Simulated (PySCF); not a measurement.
## Core levels of SMILES C1=NN=C[N]1[GeH3], C$_{2}$H$_{5}$GeN$_{3}$

Molfile (atoms numbered from 1):
```
C2H5GeN3
     RDKit          3D

 11 11  0  0  0  0  0  0  0  0999 V2000
   -1.6880   -0.0933    0.1981 Ge  0  0  0  0  0  4  0  0  0  0  0  0
    0.1711    0.0030   -0.0341 N   0  0  0  0  0  0  0  0  0  0  0  0
    0.9423    1.1041   -0.2982 C   0  0  0  0  0  0  0  0  0  0  0  0
    2.2065    0.7902   -0.3591 N   0  0  0  0  0  0  0  0  0  0  0  0
    2.3052   -0.5479   -0.1313 N   0  0  0  0  0  0  0  0  0  0  0  0
    1.0978   -1.0018    0.0603 C   0  0  0  0  0  0  0  0  0  0  0  0
   -2.0774   -1.5188   -0.2024 H   0  0  0  0  0  0  0  0  0  0  0  0
   -2.2779    0.9695   -0.7332 H   0  0  0  0  0  0  0  0  0  0  0  0
   -2.0077    0.1962    1.6694 H   0  0  0  0  0  0  0  0  0  0  0  0
    0.5330    2.1038   -0.4427 H   0  0  0  0  0  0  0  0  0  0  0  0
    0.8388   -2.0408    0.2632 H   0  0  0  0  0  0  0  0  0  0  0  0
  1  2  1  0
  2  3  1  0
  3  4  2  0
  4  5  1  0
  5  6  2  0
  6  2  1  0
  1  7  1  0
  1  8  1  0
  1  9  1  0
  3 10  1  0
  6 11  1  0
M  END
```

[PySCF 2.14.0: core levels; PBE0/pcJ-1 (dyall-v2z on Ge), gas phase, finite nuclei, PBE0-D3(BJ)/def2-SVP geometry]

Spinor energies are not binding energies: they lack relaxation and carry the functional's self-interaction error, while the splittings of deep shells compare well with spectra.

**Question.** List the spinor energies −ε of Ge1 between 25 eV and 9 keV with their spin–orbit splittings (2c X2C, spin–orbit coupling included (SNSO)).

**Answer.** 
| shell | −ε (eV) | splitting (eV) |
| --- | --- | --- |
| 2s | 1392.3 |  |
| 2p1/2 | 1237.0 | 31.76 |
| 2p3/2 | 1205.2 |  |
| 3s | 177.73 |  |
| 3p1/2 | 126.13 | 4.34 |
| 3p3/2 | 121.78 |  |
| 3d3/2 | 34.36 | 0.59 |
| 3d5/2 | 33.77 |  |

**Question.** What binding energies does ΔSCF with one localised hole give?

**Answer.** 
```json
{"atom": "Ge1", "line": "2p3/2", "binding energy (eV)": "1222.19", "−ε less binding energy (eV)": "-17.00", "partner line (eV)": "2p1/2 1253.95"}
```

−ε falls short of the binding energy where the functional's self-interaction lifts the orbital by more than relaxation lowers the ion. The partner line adds the orbital splitting. Absolute values are off by a few eV, shifts between compounds are better.

The PySCF run behind this (11 atoms in its input) took 1.8 min on one thread of Arm Neoverse V2, with a peak memory of 1.4 GiB. The host was shared, so the time is rough.
